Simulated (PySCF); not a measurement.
Compound: C5H16Si2.
InChI=1S/C5H16Si2/c1-5(2)7-4-3-6/h5H,3-4,7H2,1-2,6H3

Theory: TDDFT wB97X-D/def2-SVPD, vertical, gas phase, core orbitals frozen in the response in PySCF 2.14.0, density-fitted response routines. The structure is a single PBE0-D3(BJ)/def2-SVP conformer in the gas phase; no vibrational or solvent corrections. Torsions of this conformer, `[CH3:1][CH:2]([CH3:3])[SiH2:4][CH2:5][CH2:6][SiH3:7]`: C1–C2–Si4–C5 180°, C2–Si4–C5–C6 57°, Si4–C5–C6–Si7 179°.

| state | E (eV) | λ (nm) | f | \|μ\| (D) | main configurations (H = HOMO, L = LUMO) |
| --- | --- | --- | --- | --- | --- |
| S1 | 7.39 | 167.7 | 0.0025 | 0.30 | H→L (80%) |
| S2 | 7.82 | 158.5 | 0.0028 | 0.30 | H→L+1 (40%), H-1→L (28%), H-1→L+1 (11%) |
| S3 | 8.05 | 154.0 | 0.084 | 1.66 | H→L+3 (23%), H-1→L (22%), H→L+1 (13%) |
| S4 | 8.20 | 151.2 | 0.058 | 1.37 | H→L+2 (19%), H-1→L+1 (16%), H→L+5 (15%) |
| S5 | 8.26 | 150.2 | 0.053 | 1.31 | H-1→L+1 (21%), H-1→L+2 (17%), H→L+6 (10%) |
| S6 | 8.47 | 146.4 | 0.0046 | 0.38 | H→L+3 (26%), H→L+6 (11%) |
| S7 | 8.55 | 145.0 | 0.111 | 1.85 | H→L+4 (35%), H→L+3 (18%), H→L+2 (9%) |
| S8 | 8.60 | 144.1 | 0.0024 | 0.27 | H→L+7 (32%), H-3→L (13%), H-1→L+7 (8%) |
| S9 | 8.68 | 142.9 | 0.154 | 2.16 | H→L+5 (22%), H-1→L+3 (16%), H→L+6 (11%) |
| S10 | 8.76 | 141.5 | 0.096 | 1.70 | H-3→L (13%), H→L+8 (10%), H-4→L (8%) |

Triplets (Tamm–Dancoff): T1 7.17 eV, H→L (68%), H→L+2 (11%), H-1→L (9%); T2 7.54 eV, H→L+1 (46%), H-1→L+1 (10%), H-1→L (10%); T3 7.73 eV, H-1→L (22%), H→L+3 (21%), H→L+4 (21%); T4 7.98 eV, H-1→L+2 (14%), H-1→L+3 (13%), H-1→L+1 (12%).

The lowest singlet lies at 7.39 eV (168 nm, vacuum ultraviolet) and is very weak; its leading configuration is HOMO→LUMO (80%). The most intense listed level is S9 at 8.68 eV (143 nm, f = 0.154), 1.28 eV above S1. Löwdin shares by element: HOMO carbon 48% or more, silicon 16% or more (atoms not listed hold the other 36%); LUMO silicon 36%, carbon 14% or more (atoms not listed hold the other 50%). The listed states span 1.37 eV, and the widest gap between neighbours is 0.43 eV (S1 to S2). Weighted by f, the mean energy of these states is 8.47 eV. Orbital energies (eV): HOMO-3 -11.25, HOMO-2 -10.94, HOMO-1 -9.99, HOMO -9.53, LUMO 1.89, LUMO+1 2.36, LUMO+2 2.53. All these states lie below the vertical ionisation energy of 9.57 eV (ΔSCF). Only the lowest 10 singlets were computed, as vertical energies without vibronic structure.

Run time: the TDDFT wB97X-D/def2-SVPD run behind this (23 atoms in its input) took 7.1 min of wall time on one thread of Intel Xeon at 2.7 GHz, with a peak memory of 1.4 GiB. The host was shared with other jobs.
